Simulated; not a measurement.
`[CH3][SnH2][AlH][F]` → Al• + C• + F• + 6 H• + Sn•  (atomization)

Computed with an electronic-structure code on PBE0-D4/def2-TZVP structures; ΔE is electronic, products minus reactants. CBS: MP2 limit from def2 TZ/QZ plus the TZ coupled-cluster correction, frozen cores. This one scheme is used for every species, atoms too. For atomizations the MP2-based limit and the directly extrapolated one differ by several kJ/mol either way, and by 10 to 25 for some Ge, Se and Sn compounds, so smaller differences from it don't rank the levels. DFT in def2-TZVPP. B3LYP here is the variant with VWN-RPA as its local correlation; programs differ in this. HSE06 is defined as in plane-wave codes. Open shells (•) are unrestricted, without spin–orbit coupling. Spin–orbit coupling would lower the free atoms: a little for Al, C, F; strongly for Sn. def2 core potentials past Kr. Bonds to Sn are less sure, by a few kJ/mol each and by 10 to 20 or more in all where they break to atoms, as the def2 sets lack core-valence functions. One conformer a species, not always the lowest.

| level | ΔE (eV) | difference from CCSD(T)/CBS |
| --- | --- | --- |
| LDA (SPW92) | 36.11 | 3.60 |
| PBE-D4 | 32.17 | -0.34 |
| revPBE-D4 | 31.45 | -1.06 |
| BLYP-D4 | 31.82 | -0.69 |
| r2SCAN-D4 | 32.21 | -0.30 |
| B97M-V | 32.62 | 0.11 |
| PBE0-D4 | 31.85 | -0.66 |
| B3LYP-D4 | 32.05 | -0.46 |
| r2SCANh-D4 | 32.05 | -0.46 |
| r2SCAN0-D4 | 31.83 | -0.68 |
| HSE06-D4 | 31.85 | -0.66 |
| BHLYP-D4 | 31.46 | -1.05 |
| CAM-B3LYP-D4 | 32.30 | -0.21 |
| ωB97X-V | 32.40 | -0.11 |
| ωB97M-V | 32.19 | -0.32 |
| B2PLYP | 31.77 | -0.74 |
| PBE-QIDH | 31.86 | -0.65 |
| PBE | 31.99 | -0.52 |
| revPBE | 30.99 | -1.52 |
| BLYP | 31.44 | -1.07 |
| r2SCAN | 32.17 | -0.34 |
| PBE0 | 31.70 | -0.81 |
| B3LYP | 31.75 | -0.76 |
| r2SCANh | 32.01 | -0.50 |
| r2SCAN0 | 31.77 | -0.74 |
| HSE06 | 31.71 | -0.80 |
| CAM-B3LYP | 32.13 | -0.38 |
| LC-ωPBE | 32.03 | -0.48 |
| MP2/def2-SVP | 30.46 | -2.05 |
| CCSD/def2-SVP | 30.13 | -2.38 |
| CCSD(T)/def2-SVP | 30.37 | -2.14 |
| HF/def2-TZVPP | 24.08 | -8.43 |
| MP2/def2-TZVPP | 31.72 | -0.79 |
| CCSD/def2-TZVPP | 31.30 | -1.21 |
| CCSD(T)/def2-TZVPP | 31.68 | -0.83 |
| MP2/def2-QZVPP | 32.22 | -0.29 |
| SCS-MP2/def2-QZVPP | 32.28 | -0.23 |
| HF/CBS(def2) | 24.16 | -8.35 |
| MP2/CBS(def2) | 32.55 | 0.04 |
| CCSD/CBS(def2) | 32.14 | -0.37 |
| CCSD(T)/CBS | 32.51 | 0 |

Largest T1 diagnostic among the species: 0.018.

From r2SCAN to r2SCAN0 (25 % exact exchange), in def2-TZVPP and without D4, ΔE moves by −0.40 eV: exact exchange takes away binding that semilocal exchange gives to molecules. Leaving LDA and LC-ωPBE aside and taking each functional with its dispersion term where it has one, the values spread over 1.17 eV, from revPBE-D4 to B97M-V. LDA lies +4.12 eV from PBE without D4, its usual overbinding.

Wall-clock times of runs on species here (10 atoms): BLYP-D4/def2-TZVPP single point, 1.2 s; BHLYP-D4/def2-TZVPP single point, 1.8 s; r2SCAN-D4/def2-TZVPP single point, 2.5 s; CCSD(T)/def2-SVP single point, 3.4 s; wB97M-V/def2-TZVPP single point, 6.5 s; PBE0-D4/def2-TZVP vibrational analysis, 82 s. They ran on 4 threads of Intel Xeon Platinum 8488C. The hosts were shared, and the program was a development build.
